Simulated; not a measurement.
Reactions of CH4FIn, SMILES `F[CH2][InH2]`.

Computed with an electronic-structure code on PBE0-D4/def2-TZVP structures; ΔE is electronic, products minus reactants. CCSD(T)/CBS is the MP2 limit (def2-TZVPP, def2-QZVPP) plus CCSD(T) − MP2 in def2-TZVPP, frozen cores. This one scheme is used for every species. Elements past krypton have def2 core potentials. For Br, In outer-core shells are correlated without core-valence functions, which leaves a few kJ/mol of doubt a bond. Scalar relativity is left out up to krypton. Each species was taken in one conformer, which may not be the lowest.

Question: Order these by ΔE at CCSD(T)/CBS, lowest first. (Best estimate.)
A. `F[CH2][InH2]` + `[SiH3]N[SiH3]` → `[SiH3][N]([SiH3])[InH2]` + `CF`
B. `F[CH2][InH2]` + `C=NC[SiH3]` → `C=[N][InH2]` + `FCC[SiH3]`
C. `F[CH2][InH2]` + `N=C=O` → `O=C=[N][InH2]` + `CF`
D. `F[CH2][InH2]` + HBr → `FCBr` + `[InH3]`
E. `F[CH2][InH2]` + H₂O → `[OH][InH2]` + `CF`
F. `F[CH2][InH2]` + `BC(F)C[SiH3]` → `F[CH2][InH][F]` + `BCC[SiH3]`
G. `F[CH2][InH2]` + CH₃SH → `C[S][InH2]` + `CF`
H. `F[CH2][InH2]` + NH₃ → `NCF` + `[InH3]`

Answer: F (-1.75 eV), G (-1.42 eV), C (-1.30 eV), A (-0.95 eV), E (-0.85 eV), B (-0.69 eV), H (-0.04 eV), D (+0.19 eV).

Largest T1 diagnostic: 0.018, for `N=C=O`.

Wall-clock times of runs on species here (2 to 13 atoms): PBE0-D4/def2-TZVPP single point (21 runs), 0.2 to 6.5 s each; PBE0-D4/def2-TZVP vibrational analysis (20 runs), 0.8 s to 5.4 min each. They ran on 2 to 4 threads of various AMD EPYC, Arm Neoverse and Intel Xeon processors (where recorded). Some hosts were shared, and the program was a development build.
